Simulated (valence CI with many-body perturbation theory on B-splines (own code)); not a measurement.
# Hyperfine factors and g values of Lr88+

Calculated by configuration interaction combined with many-body perturbation theory (CI+MBPT): five valence electrons over a frozen Dirac-Fock core [Ne], a basis of 11 s, 11 p, 10 d, 8 f, 5 g, 2 h functions for each j, with the one-electron correlation potential Σ1, the two-electron term Σ2, the three-electron term Σ3, Breit, model QED; selected CI, second order for the rest, scaled by the run's own slope (own B-spline code, finite nucleus).

The last digits are not significant, and no measured levels were compared; by estimate large intervals hold to a few tenths of a per cent, small ones and those within an open d or f shell to about a per cent. Among the levels kept, up to 3600 cm⁻¹ of a level comes from second order outside the variational space, and about a tenth of that is noise between levels of different J, which matters for small intervals.

A/g_I is the dipole constant over the nuclear g factor μ/I (μ in nuclear magnetons, uniformly magnetised nucleus), B/Q the quadrupole constant per barn. Both hold the static response of the core; the bare values leave it out. Large factors of s and p1/2 electrons are usually good to 5 to 10 %; those of open d and f shells near neutrality can be off by tens of per cent, and small factors of p3/2, d and f electrons come from cancelling terms and can be off by a factor of two or in sign, in half-filled shells by more. B is blank for J = 1/2, where it vanishes, and for nearly pure S terms. Energies count from the lowest level.

Levels are named by their leading jj configuration (3d3/2^4 stands for four electrons in 3d with j = 3/2), which in mixed levels can hold well under half, so a name can repeat and another be missing. Letters in brackets count levels of one name in rising energy.

| Level | E (eV) | g | A/g_I (MHz) | A/g_I bare | B/Q (MHz/b) | B/Q bare |
| --- | --- | --- | --- | --- | --- | --- |
| (3s^2 3p1/2^2 3p3/2) J=3/2 | 0.0 | 1.311 | 687000 | 681000 | 1520000 | 1500000 |
| (3s^2 3p1/2^2 3d3/2) J=3/2 | 353.9 | 0.768 | 371000 | 387000 | 279000 | 285000 |
| (3s^2 3p1/2^2 3d5/2) J=5/2 | 747.4 | 1.175 | 138000 | 146000 | 249000 | 252000 |
| (3s^2 3p1/2 3p3/2^2) J=3/2 | 1848.5 | 1.442 | -2000000 | -1960000 | 44500 | 44000 |
| (3s^2 3p1/2 3p3/2^2) J=5/2 | 1864.1 | 1.169 | 3390000 | 3340000 | -1260 | -1230 |
| (3s^2 3p1/2 3p3/2^2) J=1/2 | 1888.6 | 0.623 | 1.42e+07 | 1.39e+07 |  |  |
| (3s 3p1/2^2 3p3/2^2) J=5/2 | 2153.6 | 1.417 | 7340000 | 7230000 | 148000 | 146000 |
| (3s^2 3p1/2 3p3/2 3d3/2) J=3/2 [a] | 2183.7 | 1.074 | -3390000 | -3320000 | -224000 | -220000 |
| (3s^2 3p1/2 3p3/2 3d3/2) J=5/2 [a] | 2195.2 | 0.957 | 2530000 | 2510000 | -94100 | -89200 |
| (3s^2 3p1/2 3p3/2 3d3/2) J=1/2 [a] | 2196.0 | 1.195 | 2.45e+07 | 2.41e+07 |  |  |
| (3s^2 3p1/2 3p3/2 3d3/2) J=1/2 [b] | 2204.1 | 0.936 | 1.01e+07 | 9960000 |  |  |
| (3s^2 3p1/2 3p3/2 3d3/2) J=3/2 [b] | 2206.5 | 0.942 | 2140000 | 2120000 | -680000 | -676000 |
| (3s^2 3p1/2 3p3/2 3d3/2) J=7/2 | 2211.9 | 0.987 | 2480000 | 2450000 | 1780000 | 1770000 |
| (3s^2 3p1/2 3p3/2 3d3/2) J=5/2 [b] | 2264.1 | 1.125 | -290000 | -274000 | 1590000 | 1580000 |
| (3s^2 3p1/2 3p3/2 3d3/2) J=1/2 [c] | 2287.5 | 1.664 | 1.17e+07 | 1.15e+07 |  |  |
| (3s^2 3p1/2 3p3/2 3d3/2) J=3/2 [c] | 2295.0 | 1.184 | -2310000 | -2260000 | 65900 | 62700 |
| (3s 3p1/2^2 3p3/2 3d3/2) J=5/2 [a] | 2502.6 | 1.214 | 6090000 | 6000000 | 461000 | 455000 |
| (3s 3p1/2^2 3p3/2 3d3/2) J=3/2 [a] | 2505.0 | 1.181 | 1680000 | 1670000 | 78200 | 73300 |
| (3s 3p1/2^2 3p3/2 3d3/2) J=1/2 [a] | 2510.3 | 2.220 | 1.82e+07 | 1.79e+07 |  |  |
| (3s 3p1/2^2 3p3/2 3d3/2) J=7/2 | 2520.2 | 1.187 | 5590000 | 5510000 | 1760000 | 1760000 |
| (3s 3p1/2^2 3p3/2 3d3/2) J=3/2 [b] | 2542.3 | 1.012 | 3910000 | 3860000 | -714000 | -706000 |
| (3s^2 3p1/2 3d3/2^2) J=5/2 | 2544.7 | 0.792 | 386000 | 399000 | 501000 | 500000 |
| (3s 3p1/2^2 3p3/2 3d3/2) J=1/2 [b] | 2562.6 | 0.534 | 7140000 | 7040000 |  |  |
| (3s^2 3p1/2 3p3/2 3d5/2) J=7/2 [a] | 2567.7 | 1.289 | -1180000 | -1160000 | 1640000 | 1630000 |
| (3s^2 3p1/2 3p3/2 3d5/2) J=9/2 | 2585.3 | 1.159 | 1880000 | 1860000 | 1760000 | 1740000 |
| (3s 3p1/2^2 3p3/2 3d3/2) J=5/2 [b] | 2586.7 | 0.863 | -295000 | -272000 | 653000 | 652000 |
| (3s^2 3p1/2 3p3/2 3d5/2) J=3/2 [a] | 2589.1 | 1.300 | -2580000 | -2530000 | -605000 | -598000 |
| (3s^2 3p1/2 3p3/2 3d5/2) J=5/2 [a] | 2594.4 | 1.085 | 2700000 | 2670000 | -1090000 | -1080000 |
| (3s^2 3p1/2 3p3/2 3d5/2) J=5/2 [b] | 2617.1 | 1.283 | -1310000 | -1280000 | -65700 | -63000 |
| (3s^2 3p1/2 3p3/2 3d5/2) J=7/2 [b] | 2623.5 | 1.122 | 2270000 | 2250000 | -150000 | -146000 |
| (3s^2 3p1/2 3p3/2 3d5/2) J=3/2 [b] | 2637.5 | 0.925 | 4490000 | 4440000 | 146000 | 146000 |
| (3s^2 3p1/2 3p3/2 3d5/2) J=1/2 | 2641.0 | 1.214 | -4760000 | -4670000 |  |  |
| (3s^2 3p1/2 3d3/2^2) J=1/2 | 2646.7 | 0.622 | 1.36e+07 | 1.34e+07 |  |  |
| (3s^2 3p1/2 3d3/2^2) J=3/2 | 2656.1 | 0.805 | -2250000 | -2190000 | -146000 | -144000 |
| (3s 3p1/2^2 3d3/2^2) J=3/2 | 2868.0 | 0.499 | -6780000 | -6650000 | 3910 | 4240 |
| (3s 3p1/2^2 3p3/2 3d5/2) J=9/2 | 2872.0 | 1.311 | 4320000 | 4260000 | 1750000 | 1740000 |
| (3s 3p1/2^2 3d3/2^2) J=5/2 | 2884.2 | 1.020 | 7500000 | 7390000 | -248 | -383 |
| (3s 3p1/2^2 3p3/2 3d5/2) J=5/2 | 2900.1 | 1.339 | 6750000 | 6640000 | -847000 | -838000 |
| (3s 3p1/2^2 3p3/2 3d5/2) J=7/2 [a] | 2910.4 | 1.256 | 2810000 | 2770000 | 696000 | 693000 |
| (3s 3p1/2^2 3p3/2 3d5/2) J=3/2 [a] | 2917.4 | 1.099 | -4620000 | -4520000 | -834000 | -826000 |

Run time: the run behind this needed 2.5 min on one thread of Arm Neoverse V1. The host was shared with other jobs, which can slow a run.
